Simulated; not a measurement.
Candidate structures and what became of them. Ti(OH)4, drawn as [OH][Ti]([OH])([OH])[OH]. Multiplicity 1 throughout.

Atoms are numbered as in this geometry, which each start damages in one way:

```xyz
9

Ti     0.0205    -0.0633    -0.0705
O      1.3932    -0.3652    -1.0718
H      2.3439    -0.2436    -1.0616
O      0.4687     0.0105     1.6041
H      0.4484     0.8031     2.1482
O     -0.6860     1.4762    -0.4684
H     -1.3252     1.6308    -1.1699
O     -1.1920    -1.2919    -0.2735
H     -1.4714    -1.9567     0.3634
```
Charge 0, spin multiplicity 1.

Method: PBE0-D3(BJ)/def2-TZVP, restricted as run.

|  | start | first stationary point | final structure | point group | ΔE (kcal/mol) |
|---|---|---|---|---|---|
| A | bond O8-H9 stretched by 0.9 A | minimum | same bonds | C1 | 0.0 |
| B | all coordinates scaled by 0.88 | minimum | same bonds | C1 | 0.0 |
| C | all coordinates scaled by 1.25 | minimum | same bonds | C1 | 0.0 |
| D | bond O2-H3 stretched by 0.9 A | minimum | same bonds | C1 | 0.0 |

ΔE is the electronic energy of the final structure above the lowest one found. Bonds are judged by distance (1.2 times the sum of covalent radii, 1.32 for bridging hydrogen, 1.5 where pieces are held stiffly; atoms across a flat four-ring of two O, N, S or halogen bridges, and doubly bridged s-block atoms, are not joined). These are local relaxations, not a global search.
